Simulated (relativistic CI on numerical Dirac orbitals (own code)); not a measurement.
**Energy levels of Lr¹⁰⁰⁺**

These numbers are calculated, not measured: Dirac-Coulomb-Breit CI, KLI orbitals optimised for each configuration, model QED (radiative potential, 1s self-energy scaled to tabulated hydrogen-like ionisation energies), unscaled Slater integrals (own radial code, finite nucleus).

CI space (outside the closed core 1s2): 2s, 2p, 3s, 3p, 3d, 4s, 4p, 4d, 4f, 5s, 5p, 5d, 5f, 5g, 6s, 6p, 6d. Levels of other configurations are missing.

The lowest level is 2s 2S_1/2, with 100 % of that term; Hund's rules for 2s give 2S with J = 1/2, in agreement.

```
No.  Configuration  Term    J   E (eV)    %  Next component (%)  Lifetime (s)
  1             2s    2S  1/2      0.0  100                                  
  2             2p   2P°  1/2    330.7  100                          5.43e-11
  3             2p   2P°  3/2   7737.0  100                          3.04e-15
  4             3s    2S  1/2  25237.9  100                          5.44e-16
  5             3p   2P°  1/2  25318.5  100                          2.63e-16
  6             3p   2P°  3/2  27534.9  100                          6.66e-16
  7             3d    2D  3/2  27542.8  100                          1.22e-16
  8             3d    2D  5/2  28057.6  100                          1.49e-16
  9             4s    2S  1/2  33692.2  100                          8.57e-16
 10             4p   2P°  1/2  33723.1  100                          4.67e-16
 11             4p   2P°  3/2  34643.0  100                          1.02e-15
 12             4d    2D  3/2  34646.7  100                          2.75e-16
 13             4f   2F°  5/2  34866.0  100                          6.27e-16
 14             4d    2D  5/2  34866.4  100                          3.43e-16
 15             4f   2F°  7/2  34968.9  100                          6.71e-16
 16             5s    2S  1/2  37459.3  100                          1.42e-15
 17             5p   2P°  1/2  37474.3  100                          8.20e-16
 18             5p   2P°  3/2  37937.7  100                          1.65e-15
 19             5d    2D  3/2  37939.7  100                          5.24e-16
 20             5f   2F°  5/2  38052.1  100                          1.19e-15
 21             5d    2D  5/2  38052.3  100                          6.57e-16
 22             5g    2G  7/2  38105.0  100                          2.14e-15
 23             5f   2F°  7/2  38105.1  100                          1.28e-15
 24             5g    2G  9/2  38136.0  100                          2.20e-15
 25             6s    2S  1/2  39448.6  100                          2.28e-15
 26             6p   2P°  1/2  39457.0  100                          1.35e-15
 27             6p   2P°  3/2  39721.5  100                          2.61e-15
 28             6d    2D  3/2  39722.7  100                          8.99e-16
 29             6d    2D  5/2  39787.8  100                          1.12e-15
```

Energies count from the lowest computed level; ° marks odd parity; lifetimes are radiative, by E1, M1, E2, M2 decay to levels of this space only.

The mean weight of the leading LS term, summed over parents, in these 29 levels is 100 %, and that of the leading jj configuration (from the same eigenvectors) 100 %.

At this charge energies of transitions that change n are usually good to better than 1 %, and those within a shell (Δn = 0) to a few per cent.

Time and hardware: the calculation behind this took 0.89 s of wall time on one thread (processor not recorded).
